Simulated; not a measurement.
Kr, 36 electrons, occupied as [Ar] 3d9.5 4s2 4p6 5s0.5 (fractional occupations, a model configuration).

Calculated with a radial shooting solver on a logarithmic mesh with Libxc functionals: Dirac Kohn-Sham, AM05, spin-unpolarised, spherical densities, point nucleus; open shells are shared between the two j in proportion to 2j + 1.

Energy parts (Ry):
| part | energy |
|---|---|
| total | -5571.33142 |
| kinetic | 5720.11317 |
| electron-nucleus | -13446.84796 |
| Hartree | 2341.02749 |
| exchange-correlation | -185.62413 |

Orbitals (lengths in bohr, moments of r in powers of bohr):
orbital,occ.,eigenvalue (Ry),<r^2>,small-component weight
1s1/2,2,-1039.535,0.002323,1.70e-02
2s1/2,2,-137.6916,0.03973,3.38e-03
2p1/2,2,-124.5768,0.03044,3.38e-03
2p3/2,4,-120.6302,0.03187,3.30e-03
3s1/2,2,-20.06974,0.3214,8.37e-04
3p1/2,2,-15.43895,0.3299,7.87e-04
3p3/2,4,-14.85007,0.3427,7.64e-04
3d3/2,3.8,-6.76971,0.3657,6.49e-04
3d5/2,5.7,-6.67149,0.3706,6.43e-04
4s1/2,2,-1.99075,2.667,1.41e-04
4p1/2,2,-0.95969,3.825,1.02e-04
4p3/2,4,-0.90600,4.007,9.77e-05
5s1/2,0.5,-0.10706,44.33,8.13e-06
5p1/2,0,-0.03274,108.9,2.87e-06
5p3/2,0,-0.03173,112.3,2.80e-06

The highest occupied level is 5s1/2 at -1.457 eV. The density falls to 0.001 e/bohr^3 at r = 4.07 bohr.

The calculation behind this took 0.2 s on one thread (processor not recorded).
